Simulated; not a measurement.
Reaction (formal hydrolysis of a Ge–Cl bond): `Cl[CH2][GeH]([Cl])[Cl]` + H₂O → `[OH][GeH]([Cl])[CH2]Cl` + HCl

Computed with an electronic-structure code on PBE0-D4/def2-TZVP structures; ΔE is electronic, products minus reactants. CCSD(T)/CBS adds triple-zeta CCSD(T) − MP2 to the extrapolated MP2 energy (def2 sets, frozen cores). This one scheme is used for every species. DFT in def2-TZVPP. B3LYP here is the variant with VWN-RPA as its local correlation; programs differ in this. For Ge outer-core shells are correlated without core-valence functions, which leaves a few kJ/mol of doubt a bond. Scalar relativity is left out up to krypton. One conformer a species, not always the lowest.

| level | ΔE (kcal/mol) |
| --- | --- |
| ωB97X-V | 7.9 |
| PBE | 8.2 |
| B3LYP | 7.3 |
| SCS-MP2/def2-TZVPP | 7.4 |
| CCSD(T)/def2-TZVPP | 7.3 |
| HF/def2-QZVPP | 7.3 |
| HF/CBS(def2) | 7.3 |
| MP2/CBS(def2) | 9.7 |

What does CCSD(T)/CBS give? (Best estimate.)

The program gave: +8.6 kcal/mol. The listed levels differ from it by -0.7, -0.4, -1.3, -1.2, -1.3, -1.3, -1.3, 1.1 kcal/mol.

Largest T1 diagnostic among the species: 0.010.

The D4 term adds +1.2 kcal/mol with B3LYP and +0.7 kcal/mol with PBE0; it sums over pairs of atoms, weighted by their polarisabilities, and B3LYP, whose exchange is more repulsive, gets the larger term.

CCSD(T)/CBS has its own doubt, a few kJ/mol and more with outer-core shells, so smaller differences from it don't rank the levels.

Wall times of runs on species here (2 to 9 atoms): CCSD(T)/def2-QZVPP single point (2 runs), 0.95 to 1.4 s each on 2 threads; CCSD(T)/def2-TZVPP single point (4 runs), 0.25 s to 5.1 min each on 2 to 4 threads. They ran on Arm Neoverse V1 or Arm Neoverse V2 (where recorded). Some hosts were shared with other jobs. The program was a development build.
